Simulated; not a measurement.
Values are calculated unless marked as measured or tabulated.
Es+, configuration [Rn] 5f12 (not the ground configuration).

Code: a radial shooting solver on a logarithmic mesh with Libxc functionals. Model: Dirac Kohn-Sham, PBE, spin-unpolarised, spherical densities, finite nucleus; open shells are shared between the two j in proportion to 2j + 1; Fermi nuclear charge, rms radius 5.85 fm (estimated from 0.836 A^(1/3) + 0.57 fm).

Energy parts (hartree):
part                       energy
total                 -33969.3397
kinetic                43411.5695
electron-nucleus      -89368.4101
Hartree                12537.6725
exchange-correlation    -550.1716

Orbitals (lengths in bohr, moments of r in powers of bohr; r(90%) holds 90 % of the orbital's charge):
\begin{tabular}{lrrrrrr}
orbital & occ. & eigenvalue (hartree) & r(90%) & <1/r> & <r^4> & <r> \\ \hline
1s1/2 & 2 & -5093.026 & 0.0228 & 140.5 & 1.315e-07 & 0.01220 \\
2s1/2 & 2 & -978.7614 & 0.0801 & 36.18 & 0.00001713 & 0.05032 \\
2p1/2 & 2 & -947.6412 & 0.0689 & 36.24 & 9.522e-06 & 0.04025 \\
2p3/2 & 4 & -743.7182 & 0.0838 & 24.82 & 0.00002060 & 0.05148 \\
3s1/2 & 2 & -252.7165 & 0.195 & 13.04 & 0.0006080 & 0.1315 \\
3p1/2 & 2 & -238.1695 & 0.187 & 12.97 & 0.0005067 & 0.1229 \\
3p3/2 & 4 & -190.2864 & 0.214 & 9.941 & 0.0008867 & 0.1430 \\
3d3/2 & 4 & -167.3079 & 0.191 & 9.845 & 0.0005501 & 0.1227 \\
3d5/2 & 6 & -158.0349 & 0.198 & 9.284 & 0.0006421 & 0.1285 \\
4s1/2 & 2 & -67.03068 & 0.407 & 5.598 & 0.01189 & 0.2839 \\
4p1/2 & 2 & -60.25784 & 0.407 & 5.493 & 0.01185 & 0.2809 \\
4p3/2 & 4 & -47.32011 & 0.461 & 4.456 & 0.01947 & 0.3193 \\
4d3/2 & 4 & -36.59432 & 0.463 & 4.282 & 0.01956 & 0.3132 \\
4d5/2 & 6 & -34.28411 & 0.478 & 4.085 & 0.02230 & 0.3243 \\
4f5/2 & 6 & -20.15111 & 0.473 & 3.843 & 0.02106 & 0.3076 \\
4f7/2 & 8 & -19.51366 & 0.480 & 3.769 & 0.02241 & 0.3129 \\
5s1/2 & 2 & -15.32433 & 0.816 & 2.535 & 0.1963 & 0.5788 \\
5p1/2 & 2 & -12.53999 & 0.848 & 2.425 & 0.2274 & 0.5966 \\
5p3/2 & 4 & -9.22464 & 0.963 & 2.027 & 0.3795 & 0.6778 \\
5d3/2 & 4 & -5.14348 & 1.08 & 1.807 & 0.5952 & 0.7437 \\
5d5/2 & 6 & -4.65283 & 1.12 & 1.727 & 0.6934 & 0.7718 \\
5f5/2 & 5.14286 & -0.26722 & 1.97 & 1.158 & 9.724 & 1.192 \\
5f7/2 & 6.85714 & -0.20547 & 2.13 & 1.107 & 15.05 & 1.266 \\
6s1/2 & 2 & -2.19515 & 1.84 & 1.042 & 5.100 & 1.292 \\
6p1/2 & 2 & -1.38625 & 2.11 & 0.9159 & 8.673 & 1.451 \\
6p3/2 & 4 & -0.90413 & 2.58 & 0.7349 & 19.22 & 1.754 \\
\end{tabular}

The highest occupied level is 5f7/2 at -5.591 eV. The electron density at the nucleus is 1.12e+07 e/bohr^3. Summed over all electrons, <r^2> = 60.67 bohr^2, which gives a Langevin (diamagnetic) susceptibility term of -48.1 x 10^-6 cm^3/mol.

Run time: the calculation behind this needed 0.28 s of wall time on one thread (processor not recorded).
